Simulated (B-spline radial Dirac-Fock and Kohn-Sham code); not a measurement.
## Pu⁴⁶⁺: scattering cross sections and density moments

System: Pu⁴⁶⁺ in the configuration [Kr] 4d10 4f2.

Input of the calculation (task.json; shells as n, l, electrons):

```json
{"items": [{
  "Z": 94,
  "q": 46,
  "cfg": [[1, 0, 2], [2, 0, 2], [2, 1, 6], [3, 0, 2], [3, 1, 6], [3, 2, 10], [4, 0, 2], [4, 1, 6], [4, 2, 10], [4, 3, 2]],
  "A": 244,
  "rrms": 5.8948,
  "do": ["scatter"],
  "s": [0.0, 0.04, 0.05, 0.07, 0.09, 0.11, 0.14, 0.18, 0.22, 0.28, 0.36, 0.45, 0.57, 0.72, 0.92, 1.16, 1.46, 1.85, 2.34, 2.95, 3.74, 4.72, 5.97],
  "pz": [0, 0.1, 0.2, 0.3, 0.4, 0.5, 0.6, 0.8, 1.0, 1.2, 1.4, 1.6, 1.8, 2.0, 2.5, 3.0, 4.0, 5.0, 7.0, 10.0, 15.0, 20.0, 30.0, 40.0, 60.0, 100.0],
  "hv_scatter": [1000, 5000, 8047.8, 10000, 30000, 50000, 200000, 1000000]
}]}
```

Launch: `python xray_run.py task.json out`

The computed values come from an atomic code on a B-spline grid: configuration-average Dirac-Fock orbitals.

| Property | Result |
| --- | --- |
| Sum of ⟨r⟩ | 9.077 bohr |
| Sum of ⟨r²⟩ | 2.583 bohr² |
| Sum of ⟨1/r⟩ | 741.25 per bohr |
| Langevin diamagnetic susceptibility | -2.05 × 10⁻⁶ cm³/mol |
| Lamb shielding (α²/3)Σ⟨1/r⟩ | 13160 ppm |

Coherent scattering is the Thomson cross section weighted by f₀², without anomalous dispersion; incoherent scattering is Klein-Nishina weighted by S. The Lamb formula is the non-relativistic shielding expression. Electron correlation is left out. A dash stands where the photon energy is too low for the approximation behind that column; near and below the binding energies the other columns are rough too.

```tsv
hν (keV)	coherent (b)	incoherent (b)	incoherent per electron (b)
1	1529	–	–
5	1439	–	–
8.0478	1310	–	–
10	1213	–	–
30	481.6	9.704	0.202
50	253.7	13.60	0.283
200	27.42	16.58	0.345
1000	1.395	9.906	0.206
```

Incoherent scattering overtakes coherent scattering between 200 and 1000 keV.
